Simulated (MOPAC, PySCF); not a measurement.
Constitutional and geometric isomers with formula C2H2ClF. Gas-phase values, no solvent. Strings in code marks are SMILES.

Quantity: electronic energy of isomers of C2H2ClF relative to `C=C(F)Cl`, in kJ/mol. Semi-empirical values (MOPAC) are differences of heats of formation.

Level 1: PBE-D3(BJ)/def2-TZVP // PBE0-D4/def2-TZVP (PySCF)
Level 2: B3LYP/LANL2DZ // PBE0-D4/def2-TZVP (PySCF)
Level 3: PBE/6-31G* // PBE0-D4/def2-TZVP (PySCF)
Level 4: PM6 // PBE0-D4/def2-TZVP (MOPAC)

| species | level 1 | level 2 | level 3 | level 4 |
|---|---|---|---|---|
| `F/C=C/Cl` | 14.91 | 4.97 | 12.89 | 10.38 |
| `F/C=C\Cl` | 11.43 | 4.76 | 8.25 | 9.82 |
